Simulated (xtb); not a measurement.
H6NSi2, charge +1, triplet, at a GFN2-xTB geometry of the parent state (a state made from the parent by changing its charge; the spin is typed, not shown lowest); GFN0-xTB (xtb).

Here is a job for xtb.
```
$ xtb mol.xyz --gfn 0 --chrg 1 --uhf 2 --json

# file mol.xyz
9

Si     1.66704058    -0.21564473     0.06340929
N      0.00000000     0.00000000     0.00000000
Si    -1.66704058     0.21564473    -0.06340929
H      2.07133989    -1.10699091    -1.03241083
H      2.31973004     1.09264605    -0.08201896
H      2.01821156    -0.81474582     1.35821990
H     -2.29077909    -0.60334976     0.98491125
H     -2.14890177    -0.20387251    -1.38650896
H     -1.96960063     1.63631295     0.15780760
```

Q: What does xtb print? Leave out banner, timings and long lists.

A: 
```
   ID    Z sym.   atoms
    1   14 Si     1, 3
    2    7 N      2
    3    1 H      4-9

           -------------------------------------------------
          |                Calculation Setup                |
           -------------------------------------------------

           -------------------------------------------------
          |                 G F N 0 - x T B                 |
           -------------------------------------------------

          ...................................................
          :                      SETUP                      :
          :.................................................:
          :  # basis functions                  36          :
          :  # atomic orbitals                  34          :
          :  # shells                           20          :
          :  # electrons                        18          :
          :  electronic temp.          300.0000000     K    :
          :  accuracy                    1.0000000          :
          :  -> integral cutoff          0.2500000E+02      :
          :  -> integral neglect         0.1000000E-07      :
          ...................................................

         :::::::::::::::::::::::::::::::::::::::::::::::::::::
         ::                     SUMMARY                     ::
         :::::::::::::::::::::::::::::::::::::::::::::::::::::
         :: total energy              -8.130420558140 Eh    ::
         :: gradient norm              0.041434201916 Eh/a0 ::
         :: HOMO-LUMO gap              5.713662866788 eV    ::
         ::.................................................::
         :: H0 energy                 -9.443664369814 Eh    ::
         :: repulsion energy           0.105301718074 Eh    ::
         :: electrostat energy         1.209443332198 Eh    ::
         :: -> Gsolv                   0.000000000000 Eh    ::
         ::    -> Gsasa                0.000000000000 Eh    ::
         ::    -> Gshift               0.000000000000 Eh    ::
         :: dispersion energy         -0.001501238598 Eh    ::
         :: short-range corr.          0.000000000000 Eh    ::
         :: add. restraining           0.000000000000 Eh    ::
         :: total charge               1.000000000000 e     ::
         :::::::::::::::::::::::::::::::::::::::::::::::::::::

           -------------------------------------------------
          |                Property Printout                |
           -------------------------------------------------

    * Orbital Energies and Occupations

         #    Occupation            Energy/Eh            Energy/eV
      -------------------------------------------------------------
         1        2.0000           -0.6828935             -18.5825
         2        2.0000           -0.6157023             -16.7541
         3        2.0000           -0.5750110             -15.6468
         4        2.0000           -0.4824562             -13.1283
         5        2.0000           -0.4822816             -13.1236
         6        2.0000           -0.4822816             -13.1236
         7        2.0000           -0.4773570             -12.9895
         8        2.0000           -0.4773570             -12.9895
         9        1.0000           -0.4464919             -12.1497
        10        1.0000           -0.4464919             -12.1497 (HOMO)
        11                         -0.2365187              -6.4360 (LUMO)
        12                         -0.2274300              -6.1887
        13                         -0.2274300              -6.1887
        14                         -0.2089664              -5.6863
        15                         -0.2089664              -5.6863
        16                         -0.1883229              -5.1245
        17                         -0.1059423              -2.8828
        18                         -0.1059423              -2.8828
        19                         -0.0996118              -2.7106
        20                         -0.0996118              -2.7106
        21                         -0.0756480              -2.0585
       ...                                ...                  ...
        34                          0.9117920              24.8111
      -------------------------------------------------------------
                  HL-Gap            0.2099732 Eh            5.7137 eV
             Fermi-level            0.0000000 Eh            0.0000 eV

     #   Z          covCN         q      C6AA      α(0)
     1  14 Si       3.583     0.688   132.075    21.320
     2   7 N        1.642    -0.801    45.043     9.930
     3  14 Si       3.583     0.688   132.075    21.320
     4   1 H        0.917     0.071     2.079     2.255
     5   1 H        0.917     0.071     2.079     2.255
     6   1 H        0.917     0.071     2.079     2.255
     7   1 H        0.917     0.071     2.079     2.255
     8   1 H        0.917     0.071     2.079     2.255
     9   1 H        0.917     0.071     2.079     2.255

 Mol. C6AA /au·bohr⁶  :       1455.074373
 Mol. C8AA /au·bohr⁸  :      64987.296898
 Mol. α(0) /au        :         66.100954

Wiberg/Mayer (AO) data.
largest (>0.10) Wiberg bond orders for each atom

 ---------------------------------------------------------------------------
     #   Z sym  total        # sym  WBO       # sym  WBO       # sym  WBO
 ---------------------------------------------------------------------------
     1  14 Si   3.714 --     2 N    1.064     5 H    0.845     4 H    0.845
                             6 H    0.845
     2   7 N    2.550 --     3 Si   1.064     1 Si   1.064
     3  14 Si   3.714 --     2 N    1.064     7 H    0.845     8 H    0.845
                             9 H    0.845
     4   1 H    0.929 --     1 Si   0.845
     5   1 H    0.929 --     1 Si   0.845
     6   1 H    0.929 --     1 Si   0.845
     7   1 H    0.929 --     3 Si   0.845
     8   1 H    0.929 --     3 Si   0.845
     9   1 H    0.929 --     3 Si   0.845
 ---------------------------------------------------------------------------

Topologies differ in total number of bonds
Writing topology from bond orders to xtbtopo.mol

 dipole moment from electron density (au)
     X       Y       Z
  -0.0000  -0.0000  -0.0000  total (Debye):    0.000

           -------------------------------------------------
          | TOTAL ENERGY               -8.130420558140 Eh   |
          | GRADIENT NORM               0.041434201916 Eh/α |
          | HOMO-LUMO GAP               5.713662866788 eV   |
           -------------------------------------------------

normal termination of xtb
```
